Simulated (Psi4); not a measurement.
# MP2, SCS-MP2 and SOS-MP2 from spin components

System: C3H5 (SMILES C=C[CH2-]), charge -1, singlet, at a GFN2-xTB geometry (a gas-phase anion, which may not be bound at this level). Level: MP2/aug-cc-pVDZ (Psi4). Sums are taken with unrounded values, so a last digit can differ.

Input for Psi4:
```
memory 2 GB

molecule {
-1 1
C     1.24912922   -0.00081785   -0.14395728
C    -0.04376143    0.37678916    0.12723292
H     1.49612271   -0.99599889   -0.49512334
H     2.08355553    0.68163225   -0.01861477
H    -0.16401581    1.41218838    0.47686311
C    -1.20905778   -0.34420025    0.02745271
H    -2.17283379    0.08706025    0.27818432
H    -1.22068872   -1.37550835   -0.30567940
}

set {
  basis aug-cc-pvdz
}

energy('mp2')
print_variables()
```

It gave an SCF energy of -116.437955 Eh, a same-spin correlation energy of -0.112265 Eh and an opposite-spin one of -0.347647 Eh.

Problem. Work out the MP2, SCS-MP2 (6/5 and 1/3) and SOS-MP2 (1.3 and 0) correlation and total energies.

Solution. MP2: -0.347647 + (-0.112265) = -0.459911 Eh, total -116.897866 Eh, as the program printed. SCS-MP2: 1.2 × (-0.347647) + (-0.112265)/3 = -0.454598 Eh, total -116.892553 Eh. SOS-MP2: 1.3 × (-0.347647) = -0.451941 Eh, total -116.889896 Eh. Opposite spins carry 76 % of the MP2 correlation; same-spin pairs are already kept apart by exchange.
